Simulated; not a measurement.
Trial structure: SH4, start shape: square planar.

```xyz
5

S      0.0000     0.0000     0.0000
H      1.3895     0.0000     0.0000
H      0.0000     1.3895     0.0000
H     -1.3895     0.0000     0.0000
H      0.0000    -1.3895     0.0000
```
Charge 0, spin multiplicity 1.

Method: frozen-core CCSD(T)/def2-TZVP, restricted.

After 3 energy evaluations the energy has fallen by 0.01 kcal/mol and the intended bonds are there, in a shape that is square planar. The end point (D4h): first-order saddle, 470i cm⁻¹. The lowest imaginary mode moves mainly H2, H3, H4, H5. The symmetry of the start probably held the run here.
Displaced along the imaginary mode, the structure relaxes by a further 1.25 kcal/mol and now the bonds are those of the previous point, in a shape that is four-coordinate with largest angles of 157° and 157° (now against before: sorted bond angles differing by up to 23°). The end point (C4v): minimum.

Final geometry:
Bonds (Å): S1–H2 1.395, S1–H3 1.395, S1–H4 1.395, S1–H5 1.395; angles (°): H2–S1–H3 87.8, H2–S1–H4 157.2, H2–S1–H5 87.8, H3–S1–H4 87.8, H3–S1–H5 157.2, H4–S1–H5 87.8.

Bonds are judged by distance (1.2 times the sum of covalent radii, 1.32 for bridging hydrogen, 1.5 where pieces are held stiffly; atoms across a flat four-ring of two O, N, S or halogen bridges, and doubly bridged s-block atoms, are not joined).
